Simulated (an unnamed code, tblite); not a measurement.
Cost and result up the ladder for La(NMe2)3 (C₆H₁₈LaN₃) (28 atoms). Charge 0, multiplicity 1. Geometry: PBE-D4/def2-SVP.

```xyz
28

La   -0.151   -0.397    0.642
N     0.435    1.720    1.406
C     1.802    1.910    1.833
C    -0.330    2.943    1.491
H     2.363    2.660    1.216
H     2.381    0.957    1.767
H     1.889    2.258    2.897
H    -1.377    2.785    1.150
H    -0.383    3.353    2.535
H     0.094    3.767    0.859
N    -2.149   -0.471   -0.546
C    -3.150    0.514   -0.204
C    -2.573   -1.316   -1.638
H    -3.396    1.212   -1.047
H    -2.809    1.158    0.643
H    -4.125    0.060    0.119
H    -1.790   -2.062   -1.896
H    -3.509   -1.891   -1.407
H    -2.790   -0.741   -2.577
N     1.595   -1.562   -0.361
C     3.017   -1.309   -0.369
C     1.247   -2.708   -1.170
H     3.617   -2.165    0.038
H     3.268   -0.416    0.244
H     3.419   -1.115   -1.398
H     0.145   -2.890   -1.156
H     1.531   -2.595   -2.249
H     1.728   -3.660   -0.821
```

The unnamed code on 2 threads of AMD EPYC 7R13 on a shared host and a share (18 GiB) of an NVIDIA H100 80GB HBM3; xTB runs through tblite. Times are rough, summed over both states, and most runs start from the orbitals of an earlier one. PBE0-D4/def2-TZVP serves as the yardstick here, not as an exact answer. The other state is a doublet.

In the def2 sets La takes a core potential; there is no spin–orbit coupling. The xTB rows come from tblite. Single mean-field runs in def2-TZVP are fitted with def2-universal-jkfit.

Raw xTB energies of ions are shifted by several eV.

```
                         level  functions  wall time  vertical IE (eV)  difference from PBE0-D4/def2-TZVP (eV)
                      GFN2-xTB         63          –             10.69                                    4.00
                      GFN1-xTB         81          –             11.31                                    4.62
             PBE0-D4/def2-TZVP        427      9.1 s              6.69                                    0.00
PBE-D4/def2-TZVP (with forces)        427      9.3 s              6.28                                   -0.41
          r2SCANh-D4/def2-TZVP        427       11 s              6.49                                   -0.20
```
